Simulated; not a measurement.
Calculated with an electronic-structure code (gas phase, PBE0-D4/def2-TZVP geometries, no zero-point term in ΔE). CCSD(T)/CBS is the MP2 limit (def2-TZVPP, def2-QZVPP) plus CCSD(T) − MP2 in def2-TZVPP, frozen cores. This one scheme is used for every species. DFT in def2-TZVPP. B3LYP here is the variant with VWN-RPA as its local correlation; programs differ in this. HSE06 is defined as in plane-wave codes. For As outer-core shells are correlated without core-valence functions, which leaves a few kJ/mol of doubt a bond. Scalar relativity is left out up to krypton. Each species was taken in one conformer, which may not be the lowest.

Reaction (cleavage of the Si–B bond): `CN[SiH2]BN` + arsine → `CN[SiH2][AsH2]` + `BN`

`CN[SiH2]BN`:

Cartesian coordinates in Å:
```
C 0.670 2.197 -0.193
N 0.066 0.934 0.186
Si -0.297 -0.304 -0.981
B -0.618 -2.010 0.044
N -0.160 -2.039 1.352
H 1.492 2.009 -0.888
H 1.093 2.703 0.680
H -0.024 2.893 -0.684
H -0.626 1.051 0.912
H 0.909 -0.394 -1.860
H -1.430 0.045 -1.901
H -1.158 -2.988 -0.391
H -0.245 -2.837 1.961
H 0.327 -1.258 1.763
```

`[AsH3]`:

Cartesian coordinates in Å:
```
As -0.308 -0.226 -0.508
H -0.990 0.497 0.644
H 0.504 -1.091 0.446
H 0.794 0.820 -0.582
```

`CN[SiH2][AsH2]`:

Z-matrix (Å, degrees):
```
C
N 1 1.448
H 1 1.094 2 110.8
H 1 1.093 2 109.4 3 -117.8
H 1 1.098 2 113.7 3 122.0
Si 2 1.715 1 123.2 3 153.3
H 2 1.007 1 113.9 3 -53.0
As 6 2.360 2 111.7 1 -171.7
H 6 1.489 2 107.7 1 -51.1
H 6 1.497 2 115.4 1 67.8
H 8 1.522 6 92.6 2 38.5
H 8 1.524 6 91.7 2 -54.1
```

`BN`:

```xyz
6

B     0.451   -0.226   -0.460
N    -0.464    0.232    0.473
H     0.236   -0.041   -1.623
H     1.434   -0.794   -0.079
H    -0.347    0.112    1.465
H    -1.310    0.716    0.224
```

```json
{"level": "PBE-D4", "ΔE (kcal/mol)": "-10.8", "difference from CCSD(T)/CBS": "1.4"}
{"level": "revPBE-D4", "ΔE (kcal/mol)": "-10.7", "difference from CCSD(T)/CBS": "1.5"}
{"level": "BLYP-D4", "ΔE (kcal/mol)": "-11.2", "difference from CCSD(T)/CBS": "1.0"}
{"level": "r2SCAN-D4", "ΔE (kcal/mol)": "-11.7", "difference from CCSD(T)/CBS": "0.5"}
{"level": "B97M-V", "ΔE (kcal/mol)": "-9.9", "difference from CCSD(T)/CBS": "2.3"}
{"level": "PBE0-D4", "ΔE (kcal/mol)": "-11.6", "difference from CCSD(T)/CBS": "0.6"}
{"level": "B3LYP-D4", "ΔE (kcal/mol)": "-11.8", "difference from CCSD(T)/CBS": "0.4"}
{"level": "r2SCANh-D4", "ΔE (kcal/mol)": "-11.9", "difference from CCSD(T)/CBS": "0.3"}
{"level": "r2SCAN0-D4", "ΔE (kcal/mol)": "-12.3", "difference from CCSD(T)/CBS": "-0.1"}
{"level": "HSE06-D4", "ΔE (kcal/mol)": "-11.7", "difference from CCSD(T)/CBS": "0.5"}
{"level": "BHLYP-D4", "ΔE (kcal/mol)": "-12.8", "difference from CCSD(T)/CBS": "-0.6"}
{"level": "CAM-B3LYP-D4", "ΔE (kcal/mol)": "-11.4", "difference from CCSD(T)/CBS": "0.8"}
{"level": "ωB97M-V", "ΔE (kcal/mol)": "-12.0", "difference from CCSD(T)/CBS": "0.2"}
{"level": "B2PLYP", "ΔE (kcal/mol)": "-12.2", "difference from CCSD(T)/CBS": "0.0"}
{"level": "PBE", "ΔE (kcal/mol)": "-10.8", "difference from CCSD(T)/CBS": "1.4"}
{"level": "revPBE", "ΔE (kcal/mol)": "-11.1", "difference from CCSD(T)/CBS": "1.1"}
{"level": "BLYP", "ΔE (kcal/mol)": "-11.1", "difference from CCSD(T)/CBS": "1.1"}
{"level": "r2SCAN", "ΔE (kcal/mol)": "-11.7", "difference from CCSD(T)/CBS": "0.5"}
{"level": "B3LYP", "ΔE (kcal/mol)": "-11.6", "difference from CCSD(T)/CBS": "0.6"}
{"level": "r2SCANh", "ΔE (kcal/mol)": "-12.0", "difference from CCSD(T)/CBS": "0.2"}
{"level": "r2SCAN0", "ΔE (kcal/mol)": "-12.3", "difference from CCSD(T)/CBS": "-0.1"}
{"level": "HSE06", "ΔE (kcal/mol)": "-11.6", "difference from CCSD(T)/CBS": "0.6"}
{"level": "BHLYP", "ΔE (kcal/mol)": "-12.3", "difference from CCSD(T)/CBS": "-0.1"}
{"level": "CAM-B3LYP", "ΔE (kcal/mol)": "-11.3", "difference from CCSD(T)/CBS": "0.9"}
{"level": "LC-ωPBE", "ΔE (kcal/mol)": "-11.3", "difference from CCSD(T)/CBS": "0.9"}
{"level": "RPA@PBE/def2-TZVPP", "ΔE (kcal/mol)": "-10.3", "difference from CCSD(T)/CBS": "1.9"}
{"level": "MP2/def2-SVP", "ΔE (kcal/mol)": "-10.4", "difference from CCSD(T)/CBS": "1.8"}
{"level": "CCSD/def2-SVP", "ΔE (kcal/mol)": "-8.7", "difference from CCSD(T)/CBS": "3.5"}
{"level": "CCSD(T)/def2-SVP", "ΔE (kcal/mol)": "-8.4", "difference from CCSD(T)/CBS": "3.8"}
{"level": "HF/def2-TZVPP", "ΔE (kcal/mol)": "-13.2", "difference from CCSD(T)/CBS": "-1.0"}
{"level": "MP2/def2-TZVPP", "ΔE (kcal/mol)": "-13.3", "difference from CCSD(T)/CBS": "-1.1"}
{"level": "SCS-MP2/def2-TZVPP", "ΔE (kcal/mol)": "-12.7", "difference from CCSD(T)/CBS": "-0.5"}
{"level": "CCSD/def2-TZVPP", "ΔE (kcal/mol)": "-11.5", "difference from CCSD(T)/CBS": "0.7"}
{"level": "CCSD(T)/def2-TZVPP", "ΔE (kcal/mol)": "-11.3", "difference from CCSD(T)/CBS": "0.9"}
{"level": "HF/def2-QZVPP", "ΔE (kcal/mol)": "-13.2", "difference from CCSD(T)/CBS": "-1.0"}
{"level": "MP2/def2-QZVPP", "ΔE (kcal/mol)": "-13.8", "difference from CCSD(T)/CBS": "-1.6"}
{"level": "SCS-MP2/def2-QZVPP", "ΔE (kcal/mol)": "-13.1", "difference from CCSD(T)/CBS": "-0.9"}
{"level": "HF/CBS(def2)", "ΔE (kcal/mol)": "-13.2", "difference from CCSD(T)/CBS": "-1.0"}
{"level": "MP2/CBS(def2)", "ΔE (kcal/mol)": "-14.2", "difference from CCSD(T)/CBS": "-2.0"}
{"level": "CCSD/CBS(def2)", "ΔE (kcal/mol)": "-12.3", "difference from CCSD(T)/CBS": "-0.1"}
{"level": "CCSD(T)/CBS", "ΔE (kcal/mol)": "-12.2", "difference from CCSD(T)/CBS": "0"}
```

Largest T1 diagnostic among the species: 0.012.

From BLYP to BHLYP (50 % exact exchange), in def2-TZVPP and without D4, ΔE moves by −1.2 kcal/mol. Leaving LDA and LC-ωPBE aside and taking each functional with its dispersion term where it has one, the values spread over 2.8 kcal/mol, from BHLYP-D4 to B97M-V. LDA lies +1.0 kcal/mol from PBE without D4.

CCSD(T)/CBS has its own doubt, a few kJ/mol and more with outer-core shells, so smaller differences from it don't rank the levels.

Wall times of runs on species here (4 to 14 atoms): HSE06-D4/def2-TZVPP single point, 0.65 s on 2 threads; BHLYP-D4/def2-TZVPP single point (4 runs), 0.35 to 4.2 s each on 2 to 4 threads; r2SCAN-D4/def2-TZVPP single point (4 runs), 0.65 to 6 s each on 2 to 4 threads; CCSD(T)/def2-SVP single point (4 runs), 0.25 to 9 s each on 2 to 4 threads; PBE0-D4/def2-TZVP relaxation (4 runs), 1.4 to 49 s each on 2 to 4 threads; CCSD(T)/def2-QZVPP single point (2 runs), 18 s to 2.5 min each on 2 threads. They ran on Arm Neoverse V1 or Intel Xeon Platinum 8488C (where recorded). Some hosts were shared, and the program was a development build.
